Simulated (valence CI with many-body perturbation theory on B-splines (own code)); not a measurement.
# E1 transitions of Mt XXVIII

Method: valence CI with perturbative core correlation (CI+MBPT): four valence electrons over a frozen Dirac-Fock core [Xe] 4f14 5d10, radial functions for each j: 7 s, 7 p, 7 d, 7 f, 4 g, 2 h, with the one-electron correlation potential Σ1 (screened to all orders), the two-electron term Σ2, the three-electron term Σ3, Breit, model QED; selected single and double excitations, second order for the rest, scaled by the run's own slope (own B-spline code, finite nucleus).

No measured spectrum was set against this ion. As an estimate, large intervals hold to a few tenths of a per cent, small ones and those within an open d or f shell to about a per cent. The start configuration was taken from a lighter ion of the sequence.

Lines 101 to 150 of 554 in falling wavelength, among levels below 33.364 eV, chosen from the strongest by gf and those to the six lowest levels. Wavelengths and rates use the calculated energies. Electric multipoles are in the length gauge, E1 and E2 with the static RPA response of the core. Weak lines are less certain than strong ones. Lines between different terms over intervals too small for the method are left out, as are lines whose strength nearly cancels. Where a level lies close to another of its J and parity, the split of strength between their lines is uncertain. The highest levels of a list are the least certain.

Levels are named by their leading jj configuration (3d3/2^4 stands for four electrons in 3d with j = 3/2), which in mixed levels can hold well under half, so a name can repeat and another be missing. Letters in brackets count levels of one name in rising energy.

```
λ vac (nm)                       Upper                       Lower   A (s⁻¹)  S (a.u.)
     232.9     (5f5/2 5f7/2^3) J=6 [a]  (5f5/2 5f7/2^2 6s) J=5 [c]  2.57e+03  2.08e-04
     232.0     (5f5/2^3 5f7/2) J=3 [b]        (5f5/2^3 6s) J=2 [a]  1.67e+03  7.22e-05
     231.3   (5f5/2^2 5f7/2^2) J=5 [e]  (5f5/2 5f7/2^2 6s) J=4 [b]  3.04e+03  2.04e-04
     228.1     (5f5/2 5f7/2^3) J=2 [d]  (5f5/2 5f7/2^2 6s) J=3 [e]  9.28e+03  2.72e-04
     226.6  (5f5/2 5f7/2^2 6s) J=4 [g]   (5f5/2^2 5f7/2^2) J=3 [b]  4.34e+03  2.24e-04
     225.5     (5f5/2 5f7/2^3) J=4 [b]  (5f5/2 5f7/2^2 6s) J=4 [d]  3.87e+03  1.97e-04
     224.2   (5f5/2^2 5f7/2^2) J=6 [d]  (5f5/2^2 5f7/2 6s) J=5 [d]  2.80e+03  2.03e-04
     223.3     (5f5/2 5f7/2^3) J=6 [b]  (5f5/2 5f7/2^2 6s) J=5 [d]  4.68e+03  3.34e-04
     222.7  (5f5/2 5f7/2^2 6s) J=3 [d]   (5f5/2^2 5f7/2^2) J=4 [b]  1.33e+04  5.06e-04
     222.7   (5f5/2^2 5f7/2^2) J=5 [d]  (5f5/2^2 5f7/2 6s) J=4 [d]  1.12e+04  6.73e-04
     221.5        (5f7/2^3 6s) J=4 [b]     (5f5/2 5f7/2^3) J=4 [c]  3.83e+03  1.85e-04
     221.0  (5f5/2 5f7/2^2 6s) J=3 [e]   (5f5/2^2 5f7/2^2) J=4 [c]  5.54e+03  2.07e-04
     220.1   (5f5/2^2 5f7/2^2) J=4 [g]  (5f5/2 5f7/2^2 6s) J=5 [e]  1.46e+04  6.89e-04
     219.6          (5f7/2^2 6s^2) J=6  (5f5/2 5f7/2^2 6s) J=7 [a]  1.14e+04  7.72e-04
     218.9     (5f5/2 5f7/2^3) J=3 [d]  (5f5/2 5f7/2^2 6s) J=3 [e]  8.08e+03  2.93e-04
     217.1        (5f5/2 5f7/2^3) J=10      (5f5/2 5f7/2^2 6s) J=9  1.92e+03  2.04e-04
     217.0  (5f5/2 5f7/2^2 6s) J=5 [c]     (5f5/2^3 5f7/2) J=4 [b]  6.41e+03  3.56e-04
     216.3               (5f7/2^4) J=2        (5f7/2^3 6s) J=2 [a]  1.18e+04  2.95e-04
     215.5     (5f5/2^3 5f7/2) J=2 [a]            (5f5/2^3 6s) J=1  6.03e+03  1.49e-04
     212.6        (5f7/2^3 6s) J=5 [a]   (5f5/2^2 5f7/2^2) J=4 [c]  3.79e+03  1.98e-04
     208.8  (5f5/2 5f7/2^2 6s) J=4 [f]   (5f5/2^2 5f7/2^2) J=4 [b]  1.08e+04  4.38e-04
     207.1     (5f5/2^3 5f7/2) J=2 [b]        (5f5/2^3 6s) J=2 [a]  1.04e+03  2.27e-05
     206.6  (5f5/2 5f7/2^2 6s) J=5 [d]     (5f5/2^3 5f7/2) J=6 [b]  4.05e+03  1.94e-04
     205.7   (5f5/2^2 5f7/2^2) J=7 [b]  (5f5/2^2 5f7/2 6s) J=7 [b]  3.42e+03  2.20e-04
     204.9   (5f5/2^2 5f7/2^2) J=4 [d]  (5f5/2^2 5f7/2 6s) J=3 [d]  7.14e+03  2.73e-04
     204.5  (5f5/2 5f7/2^2 6s) J=3 [b]      (5f5/2 5f7/2 6s^2) J=4  8.27e+03  2.44e-04
     204.2     (5f5/2 5f7/2^3) J=2 [c]  (5f5/2 5f7/2^2 6s) J=3 [c]  1.06e+04  2.22e-04
     204.2     (5f5/2 5f7/2^3) J=3 [d]  (5f5/2 5f7/2^2 6s) J=4 [g]  7.44e+03  2.19e-04
     203.1   (5f5/2^2 5f7/2^2) J=7 [c]  (5f5/2 5f7/2^2 6s) J=6 [a]  1.44e+04  8.95e-04
     202.7     (5f5/2 5f7/2^3) J=7 [a]  (5f5/2 5f7/2^2 6s) J=7 [a]  2.72e+03  1.68e-04
     202.3   (5f5/2^2 5f7/2^2) J=5 [e]  (5f5/2 5f7/2^2 6s) J=4 [a]  3.95e+03  1.78e-04
     201.1      (5f5/2 5f7/2 6s^2) J=1  (5f5/2^2 5f7/2 6s) J=2 [b]  1.86e+04  2.24e-04
     200.5     (5f5/2 5f7/2^3) J=6 [c]  (5f5/2 5f7/2^2 6s) J=5 [d]  1.12e+04  5.80e-04
     199.3     (5f5/2 5f7/2^3) J=4 [f]        (5f7/2^3 6s) J=3 [a]  4.81e+03  1.69e-04
     198.7               (5f7/2^4) J=5            (5f7/2^3 6s) J=6  4.56e+03  1.94e-04
     197.7     (5f5/2 5f7/2^3) J=6 [b]  (5f5/2 5f7/2^2 6s) J=7 [c]  1.68e+04  8.32e-04
     196.8        (5f7/2^3 6s) J=5 [b]          (5f7/2^2 6s^2) J=6  5.00e+03  2.07e-04
     193.5     (5f5/2 5f7/2^3) J=3 [e]  (5f5/2 5f7/2^2 6s) J=2 [e]  1.21e+04  3.03e-04
     192.2  (5f5/2 5f7/2^2 6s) J=8 [a]         (5f5/2^3 5f7/2) J=8  9.89e+03  5.89e-04
     191.8      (5f5/2 5f7/2 6s^2) J=6  (5f5/2^2 5f7/2 6s) J=7 [a]  3.91e+03  1.77e-04
     190.1          (5f7/2^2 6s^2) J=6  (5f5/2^2 5f7/2 6s) J=5 [d]  4.92e+03  2.17e-04
     190.1  (5f5/2 5f7/2^2 6s) J=4 [d]      (5f5/2 5f7/2 6s^2) J=3  5.58e+03  1.70e-04
     187.9     (5f5/2^3 5f7/2) J=2 [b]            (5f5/2^3 6s) J=1  1.07e+03  1.76e-05
     187.7   (5f5/2^2 5f7/2^2) J=4 [f]  (5f5/2 5f7/2^2 6s) J=4 [a]  8.92e+03  2.62e-04
     187.5     (5f5/2 5f7/2^3) J=2 [b]  (5f5/2 5f7/2^2 6s) J=2 [b]  1.15e+04  1.87e-04
     187.4  (5f5/2 5f7/2^2 6s) J=6 [c]      (5f5/2 5f7/2 6s^2) J=5  1.66e+04  7.03e-04
     186.4  (5f5/2 5f7/2^2 6s) J=4 [g]   (5f5/2^2 5f7/2^2) J=4 [b]  6.50e+03  1.87e-04
     186.3     (5f5/2^3 5f7/2) J=5 [c]  (5f5/2^2 5f7/2 6s) J=4 [a]  4.88e+03  1.71e-04
     185.9  (5f5/2^2 5f7/2 6s) J=1 [a]               (5f5/2^4) J=2  8.16e+03  7.76e-05
     185.3     (5f5/2 5f7/2^3) J=5 [d]  (5f5/2 5f7/2^2 6s) J=4 [f]  7.93e+03  2.74e-04
```

Run time: the run behind this took 4.1 min of wall time on one thread of Intel Xeon at 2.3 GHz. The host was shared with other jobs, which can slow a run.
